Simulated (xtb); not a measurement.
Here is a job for xtb.
```
$ xtb mol.xyz --gfn 1 --uhf 1 --etemp 10000 --json

# file mol.xyz
4

C     -1.76238477    -0.01833772     0.07881161
I      0.28516808     0.00308136    -0.00770438
H     -2.28046389     0.90745591    -0.05339585
H     -2.25913562    -0.96074191    -0.01114158
```

Task: Give the dipole moment at the level GFN1-xTB (xtb).

Result: 0.35 D

Task: What are the computed Mulliken partial charges in atom order (GFN1-xTB)?

Result: C1 -0.12, I2 0.05, H3 0.03, H4 0.03

Task: What total energy (a free energy at this electronic temperature) does GFN1-xTB give?

Result: -7.078965 Ha
